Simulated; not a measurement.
GeH2Me(NHMe) (C₂H₉GeN). The state is a singlet with charge 0. Geometry PBE-D4/def2-SVP; atoms count from 1.

```xyz
13

C    -1.7990   -1.3803   -0.1756
C     1.4360    1.6562    0.1720
Ge    0.0874   -0.8460   -0.2276
N     0.1558    0.9649    0.1818
H     0.6953   -0.9760   -1.6527
H     0.9266   -1.7483    0.7443
H    -1.9081   -2.4405   -0.4770
H    -2.3906   -0.7481   -0.8654
H    -2.2066   -1.2685    0.8487
H    -0.3923    1.1949    1.0176
H     2.1477    1.3724    0.9888
H     1.9591    1.4623   -0.7888
H     1.2887    2.7569    0.2338
```

Estimate the Mulliken populations from the PBE0/def2-TZVP orbitals of the program.


| atom | charge (e) |
| --- | --- |
| C1 | -0.50 |
| C2 | -0.28 |
| Ge3 | 0.28 |
| N4 | -0.46 |
| H5 | -0.02 |
| H6 | -0.04 |
| H7 | 0.14 |
| H8 | 0.15 |
| H9 | 0.14 |
| H10 | 0.21 |
| H11 | 0.11 |
| H12 | 0.13 |
| H13 | 0.13 |
Mulliken values depend strongly on the basis.

And the Mayer bond orders between heavy atoms (over 0.3)?

C1–Ge3 0.96 (1.96 Å); C2–N4 1.01 (1.45 Å); Ge3–N4 1.01 (1.86 Å).
